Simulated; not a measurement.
Final energies of PtS in kcal/mol relative to the state "triplet", each level at its own relaxed geometry (unnamed code in def2-TZVP with def2 ECPs; open shells unrestricted; singlets unrestricted at PBE, unrestricted at r2SCAN, unrestricted at B3LYP (VWN5), unrestricted at PBE0). An optimiser finds the nearest stationary point, so a lower structure may exist.

A dagger marks a broken-symmetry M_S = 0 solution, which mixes the singlet with higher spin states; where it is the zero, the whole column rests on it.

The multiplicity alone is fixed; the levels may sit in different spatial states of the open shells. CCSD(T) was run as well and is left out as doubtful (T1 = 0.065).

The structure taken as zero, at PBE0/def2-TZVP with def2 ECPs:

```xyz
2

Pt    -0.0147    -0.0361    -1.0205
S      0.0147     0.0361     1.0205
```
Charge 0, spin multiplicity 3.

```json
[
 {"state": "quintet", "ends at PBE0 as": "bonds of the start (C∞v)", "PBE": "46.9", "r2SCAN": "45.8", "B3LYP (VWN5)": "45.6", "PBE0": "44.9"},
 {"state": "singlet", "ends at PBE0 as": "bonds of the start (C∞v)", "PBE": "5.0†", "r2SCAN": "5.8†", "B3LYP (VWN5)": "5.2†", "PBE0": "5.7†"},
 {"state": "triplet", "ends at PBE0 as": "bonds of the start (C∞v)", "PBE": "0.0", "r2SCAN": "0.0", "B3LYP (VWN5)": "0.0", "PBE0": "0.0"}
]
```

Spin–orbit coupling is left out, which matters for heavy atoms.
singlet at PBE0: With <S²> = 1.02, this M_S = 0 solution mixes singlet and triplet and is not a pure singlet.
